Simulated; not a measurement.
Species: sum formula H$_{4}$SiO$_{4}$ (charge 0, singlet). 
Coordinates optimised at B3LYP-D3(BJ)/def2-TZVP:
```xyz
9

O      0.7087     1.1979    -0.8589
Si     0.0000     0.0000     0.0000
O     -1.0360     0.7249     1.0373
O     -0.6792    -1.0119    -1.0906
O      1.0065    -0.9109     0.9122
H      0.9116     2.0123    -0.3920
H     -1.3277     0.2134     1.7961
H     -1.0750    -0.6154    -1.8708
H      1.4911    -1.6103     0.4667
```
Charge 0, spin multiplicity 1.

Basis-set convergence of Hartree-Fock and CCSD(T) correlation energies (hartree) with the program. Valence correlation only, unless marked. Spin-orbit coupling is left out. Non-relativistic.

```tsv
basis	functions	E(HF)	E(corr, CCSD(T))	rough core time
cc-pV(D+d)Z	99	-590.94683	-0.87790	under 20 s
cc-pV(T+d)Z	215	…	…	80 s
```

Q: Complete the blanks.

A: 
- cc-pV(T+d)Z, E(HF): -591.09333
- cc-pV(T+d)Z, E(corr, CCSD(T)): -1.12687
